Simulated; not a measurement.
Reactions of `[NH2][Sc]([NH2])[O][SiH3]`.

Computed with an electronic-structure code on PBE0-D4/def2-TZVP structures; ΔE is electronic, products minus reactants. CCSD(T)/CBS adds triple-zeta CCSD(T) − MP2 to the extrapolated MP2 energy (def2 sets, frozen cores). This one scheme is used for every species. Functionals use def2-TZVPP. Elements past krypton have def2 core potentials. For In, Sc outer-core shells are correlated without core-valence functions, which leaves a few kJ/mol of doubt a bond. Scalar relativity is left out up to krypton. Each species was taken in one conformer, which may not be the lowest.

| reaction | PBE-D4 (kJ/mol) | B2PLYP (kJ/mol) |
| --- | --- | --- |
| `[NH2][Sc]([NH2])[O][SiH3]` + `O[SiH3]` → `[NH2][Sc]([O][SiH3])[O][SiH3]` + NH₃ | -97 | -103 |
| `[NH2][Sc]([NH2])[O][SiH3]` + `CNC` → `C[N](C)[Sc]([NH2])[NH2]` + `O[SiH3]` | 96 | 109 |
| `[NH2][Sc]([NH2])[O][SiH3]` + CH₄ → `[CH3][Sc]([NH2])[O][SiH3]` + NH₃ | 127 | 133 |
| `[NH2][Sc]([NH2])[O][SiH3]` → `[NH2][Sc]([NH2])[OH]` + `[SiH2]` | 340 | 348 |
| `[NH2][Sc]([NH2])[O][SiH3]` + HCl → `[NH2][Sc]([NH2])[Cl]` + `O[SiH3]` | -28 | -26 |
| `[NH2][Sc]([NH2])[O][SiH3]` + `[CH3][Sc]([NH2])[Cl]` → `[NH2][Sc]([NH2])[NH2]` + `[CH3][Sc]([Cl])[O][SiH3]` | 12 | 10 |
| `[NH2][Sc]([NH2])[O][SiH3]` + `OB(S)S` → `[SiH3]OB(S)S` + `[NH2][Sc]([NH2])[OH]` | 25 | 26 |
| `[NH2][Sc]([NH2])[O][SiH3]` + `[OH][Zn][N]([SiH3])[SiH3]` → `[NH2][Sc]([OH])[O][SiH3]` + `[NH2][Zn][N]([SiH3])[SiH3]` | -53 | -55 |
| `[NH2][Sc]([NH2])[O][SiH3]` + `C[O][In]([CH3])[NH2]` → `[CH3][Sc]([NH2])[O][SiH3]` + `C[O][In]([NH2])[NH2]` | 111 | 112 |
| `[NH2][Sc]([NH2])[O][SiH3]` + `CO[SiH2]N` → `CO[SiH2]N[SiH3]` + `[NH2][Sc]([NH2])[OH]` | 58 | 66 |

Task: Give the CCSD(T)/CBS values in the same order. (Estimate.)

Result: The calculation gave: -106, 106, 124, 351, -22, 9, 25, -54, 105, 63 kJ/mol.

Largest T1 diagnostic: 0.016, for `[OH][Zn][N]([SiH3])[SiH3]`.

Wall times of runs on species here (2 to 16 atoms): PBE-D4/def2-TZVPP single point (24 runs), 0.25 to 15 s each on 2 to 4 threads, plus one NVIDIA H100 GPU for 6 of the runs; PBE0-D4/def2-TZVP vibrational analysis (20 runs), 0.9 s to 5.3 min each on 2 to 4 threads, plus one NVIDIA H100 GPU for 6 of the runs. They ran on various AMD EPYC, Arm Neoverse and Intel Xeon processors (where recorded). Some hosts and some GPUs were shared, so the times are rough. The program was a development build.
